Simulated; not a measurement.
Input file:

```yaml
crystal:
  periodic: [false, false, false]
  atoms:
    - { symbol: B, position_ang: [-0.002884, 0.254329, -0.009617] }
    - { symbol: H, position_ang: [0.003164, 0.416413, 1.17815] }
    - { symbol: H, position_ang: [1.040062, 0.2469, -0.600207] }
    - { symbol: H, position_ang: [-1.053212, 0.151448, -0.577489] }
    - { symbol: Br, position_ang: [0.098378, -2.777581, 1.122791] }
    - { symbol: H, position_ang: [0.050492, -1.376809, 1.675573] }
basis:
  gaussian: { orbitals: def2-TZVP }
hamiltonian:
  xc: revpbe
relax:
  f_tol: 0.03
  max_steps: 50
```

Run as:

```bash
$ dft run input.yaml --threads 2 --pin off --max-ram 3072MiB --backend cpu --events-out ev --progress --plain --runs-dir out
```

Hardware: 2 threads of Intel(R) Xeon(R) Platinum 8259CL CPU @ 2.50GHz (Skylake/Cascade Lake), with other jobs on the host.

**Question.** Roughly how long does this run take, and how much memory?

**Answer.** 70 s, with a peak of 0.17 GiB, for 34 ionic steps.
